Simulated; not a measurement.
A set of 12 reactions (redistribution), with CCSD(T)/CBS values in kJ/mol:

| reaction | ΔE |
| --- | --- |
| `[CH3][Al]([SiH3])[Br]` + `F[Si](F)(F)[SiH3]` → `[CH3][Al]([SiH3])[SiH3]` + `F[Si](F)(F)Br` | 78.8 |
| `O=C=[N][SnH]([F])[F]` + `[SiH3]OBCl` → `[F][SnH]([F])[O][SiH3]` + `O=C=NBCl` | 37.8 |
| `C[SiH2]N[SiH3]` + `OB1CN1` → `C[SiH2]N[SiH2]O` + `B1CN1` | -13.5 |
| `[CH3][GeH2][CH]=O` + `OB(O)[TeH]` → `[CH3][GeH2][B](O)O` + `O=C[TeH]` | 33.4 |
| `C[NH][GeH2][NH]C` + `C=N[SiH2]F` → `C[NH][GeH2][F]` + `C=N[SiH2]NC` | 25.2 |
| `BB(O)S` + `C[Si](C)(F)S` → `B[Si](C)(C)F` + `OB(S)S` | 12.8 |
| `C[N](C)[Zr]([Cl])([N](C)C)[N](C)C` + `C[CH2][In]([OH])[Cl]` → `C[N](C)[Zr]([OH])([N](C)C)[N](C)C` + `C[CH2][In]([Cl])[Cl]` | -23.2 |
| `[CH3][GeH2][CH]=O` + `C[O][Sn]([OH])([Cl])[Cl]` → `[CH3][GeH]([Cl])[CH]=O` + `C[O][SnH]([OH])[Cl]` | 3.7 |
| `F[CH](F)[GeH2][SiH3]` + `[SiH3]O[SiH3]` → `[SiH3][O][GeH2][SiH3]` + `FC(F)[SiH3]` | 68.5 |
| `F[CH2][AlH][F]` + `C[Si](F)(F)I` → `[CH3][AlH][CH2]F` + `F[Si](F)(F)I` | 61.0 |
| `[SH][SnH3]` + `Cl[SiH]1CB[SiH2]1` → `[SH][SnH2][Cl]` + `B1C[SiH2][SiH2]1` | -7.4 |
| `C[S][Zn][NH2]` + `[OH][SnH3]` → `[NH2][Zn][OH]` + `C[S][SnH3]` | 2.2 |

Computed with an electronic-structure code on PBE0-D4/def2-TZVP structures; ΔE is electronic, products minus reactants. CCSD(T)/CBS adds triple-zeta CCSD(T) − MP2 to the extrapolated MP2 energy (def2 sets, frozen cores). This one scheme is used for every species. DFT in def2-TZVPP. B3LYP here is the variant with VWN-RPA as its local correlation; programs differ in this. Elements past krypton have def2 core potentials. For Br, Ge, I, In, Sn, Te, Zr outer-core shells are correlated without core-valence functions, which leaves a few kJ/mol of doubt a bond. Scalar relativity is left out up to krypton. One conformer a species, not always the lowest.

Q: Give the mean, mean absolute and largest difference (level minus CCSD(T)/CBS, kJ/mol) for: PBE-D4, r2SCAN-D4, B3LYP-D4, B2PLYP, r2SCAN, PBE0, B3LYP, MP2/def2-TZVPP, SCS-MP2/def2-TZVPP, CCSD(T)/def2-TZVPP, HF/def2-QZVPP, MP2/def2-QZVPP, SCS-MP2/def2-QZVPP, HF/CBS(def2). (An estimate is asked.)

A: the program gave:
```
             level  mean  mean absolute  largest
            PBE-D4  -3.1            5.5    -17.8
         r2SCAN-D4  -1.5            3.2    -11.2
          B3LYP-D4  -1.0            4.0     -7.7
            B2PLYP  -0.8            2.8     -4.9
            r2SCAN  -1.7            3.3    -11.2
              PBE0  -1.9            4.2     11.0
             B3LYP  -1.9            4.9    -11.6
    MP2/def2-TZVPP   0.8            2.6      5.3
SCS-MP2/def2-TZVPP   0.4            2.4     -5.5
CCSD(T)/def2-TZVPP   0.1            2.3      5.0
     HF/def2-QZVPP   1.6            8.5    -24.0
    MP2/def2-QZVPP   0.6            2.0      5.4
SCS-MP2/def2-QZVPP   0.3            1.6      4.1
      HF/CBS(def2)   1.6            8.4    -23.9
```

The largest T1 diagnostic in the set is 0.017, for `[NH2][Zn][OH]` (customary mark 0.02).

CCSD(T)/CBS is a level of theory with its own doubt, and the functionals carry their triple-zeta basis error, so these figures describe this set and don't rank the functionals.

Wall-clock times of runs on species here (5 to 30 atoms): PBE-D4/def2-TZVPP single point (47 runs), 0.8 to 16 s each on 2 to 11 threads, plus one NVIDIA H100 GPU for 6 of the runs; B3LYP-D4/def2-TZVPP single point (47 runs), 1 to 21 s each on 2 to 11 threads, plus one NVIDIA H100 GPU for 6 of the runs; r2SCAN-D4/def2-TZVPP single point (47 runs), 1.4 to 18 s each on 2 to 11 threads, plus one NVIDIA H100 GPU for 6 of the runs; PBE0-D4/def2-TZVP relaxation (47 runs), 5.5 s to 2.6 min each on 2 to 11 threads, plus one NVIDIA H100 GPU for 10 of the runs; CCSD(T)/def2-QZVPP single point (4 runs), 6 s to 8.6 min each on 2 to 4 threads, plus one NVIDIA H100 GPU for 2 of the runs; PBE0-D4/def2-TZVP vibrational analysis (32 runs), 21 s to 3.7 min each on 2 to 4 threads, plus one NVIDIA H100 GPU for 3 of the runs. They ran on various AMD EPYC, Arm Neoverse and Intel Xeon processors (where recorded). Some hosts and some GPUs were shared, so the times are rough. The program was a development build.
